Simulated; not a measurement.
All-electron atom: C V in [He]. Method: scalar-relativistic Kohn-Sham, BLYP, spin-polarised, spherical densities, finite nucleus; Fermi nuclear charge, rms radius 2.4702 fm; computed with a radial shooting solver on a logarithmic mesh with Libxc functionals.

Normalised radial functions P(r) = r R(r), r in bohr:

```
   r/bohr * 1s (the largest magnitude, 1.74, reaches the edge; | marks zero)
  0.01665 |            *
  0.01954 |              *
  0.02275 |                 *
  0.02649 |                   *
  0.03083 |                      *
   0.0359 |                         *
  0.04212 |                            *
  0.04904 |                               *
  0.05709 |                                   *
  0.06646 |                                      *
  0.07737 |                                          *
   0.0908 |                                              *
   0.1057 |                                                 *
   0.1231 |                                                   *
   0.1433 |                                                     *
   0.1681 |                                                      *
   0.1957 |                                                      *
   0.2278 |                                                    *
   0.2652 |                                                 *
   0.3088 |                                            *
   0.3624 |                                      *
   0.4218 |                                *
   0.4911 |                         *
   0.5717 |                   *
   0.6656 |             *
    0.781 |        *
   0.9093 |    *
    1.059 |  *
```

1s: eigenvalue -358.36 eV, 0 radial nodes, <r> = 0.268 bohr, 90 % of the charge inside 0.480 bohr.

Time and hardware: the calculation behind this needed 0.12 s on one thread of Arm Neoverse N1. The host was shared, so the time is rough.
